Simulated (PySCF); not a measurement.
Cl$_{3}$Fe (SMILES [Cl][Fe]([Cl])[Cl]), sextet, geometry from GFN2-xTB, which is pyramidal here. The free FeCl$_{3}$ molecule is trigonal planar and has no dipole moment, so the dipole below belongs to this distorted shape.

Input for PySCF:
```python
from pyscf import gto, scf, dft

mol = gto.M(
    atom='''
Fe   -0.09061902   -0.36016981   -0.20402693
Cl    1.97242024   -0.04348847   -0.35061360
Cl   -0.67696321   -0.59021958    1.79126336
Cl   -1.15686324    1.18455599   -1.12860857
''',
    basis='aug-cc-pvdz',
    spin=5,
    verbose=4,
)

mf = dft.UKS(mol)
mf.xc = 'camb3lyp'
mf = mf.density_fit(auxbasis='def2-universal-jkfit')
mf.kernel()
```

### Question
What Mulliken (on the basis functions themselves) charges in atom order does DF-CAMB3LYP/aug-cc-pVDZ run with PySCF give?

### Answer
Fe1 0.52, Cl2 -0.17, Cl3 -0.17, Cl4 -0.17

### Question
What is the computed <S^2> (DF-CAMB3LYP/aug-cc-pVDZ)?

### Answer
8.765

### Question
Predict the nuclear repulsion energy from DF-CAMB3LYP/aug-cc-pVDZ.

### Answer
468.3263 Eh

### Question
What is the computed dipole moment (DF-CAMB3LYP/aug-cc-pVDZ)?

### Answer
2.47 D

### Question
Give the total energy at the level DF-CAMB3LYP/aug-cc-pVDZ.

### Answer
-2644.600674 Ha

These values belong to the state on which the SCF converged, which isn't shown to be the lowest.
